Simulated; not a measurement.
One start relaxed at several levels (unnamed code in def2-TZVP; correlated levels with the program's default frozen cores; the program runs unrestricted): [K(OH)]+, multiplicity 2.

```xyz
3

K     -1.2014    -0.7129    -1.0016
O      0.4071    -0.0437     0.3303
H      0.7943     0.7565     0.6713
```
Charge +1, spin multiplicity 2.

CCSD(T) started from a stationary point reached with PBE0/def2-TZVP. Bonds are judged by distance (1.2 times the sum of covalent radii, 1.32 for bridging hydrogen, 1.5 where pieces are held stiffly; atoms across a flat four-ring of two O, N, S or halogen bridges, and doubly bridged s-block atoms, are not joined).

The multiplicity alone is fixed; the levels may sit in different spatial states.

```
level         first stationary point  lowering from it (kcal/mol)  final structure  point group  K–O bonds (Å)  O–H bonds (Å)  lowest mode (cm⁻¹)  rough cost (core-s, shared machine)
------------  ----------------------  ---------------------------  ---------------  -----------  -------------  -------------  ------------------  -----------------------------------
PBE                          minimum                          0.0       same bonds          C∞v          2.693          0.986                 137                                   70
r2SCAN                       minimum                          0.0       same bonds          C∞v          2.678          0.976                  24                                  100
B3LYP (VWN5)                 minimum                          0.0       same bonds          C∞v          2.690          0.978                 160                                  100
PBE0                         minimum                          0.0       same bonds          C∞v          2.681          0.974                 166                                  100
CCSD(T)                      minimum                          0.0       same bonds          C∞v            [?]            [?]                 [?]       400 (from a pre-relaxed start)
```

Question: Estimate the withheld CCSD(T) entries.

Answer: 
- CCSD(T), K–O bonds (Å): 2.698
- CCSD(T), O–H bonds (Å): 0.977
- CCSD(T), lowest mode (cm⁻¹): 187

No other multiplicity that converged ends lower.
PBE, r2SCAN, B3LYP (VWN5), PBE0: At the end point <S²> = 0.75.
PBE, r2SCAN, B3LYP (VWN5), PBE0: This linear structure has bending modes that are not degenerate, as happens for one component of a Π or Δ state; one real determinant describes such a state only in part.
CCSD(T): At the end point <S²> of the reference = 0.76.
CCSD(T): Frozen core orbitals: 6, fewer than the noble-gas cores hold.
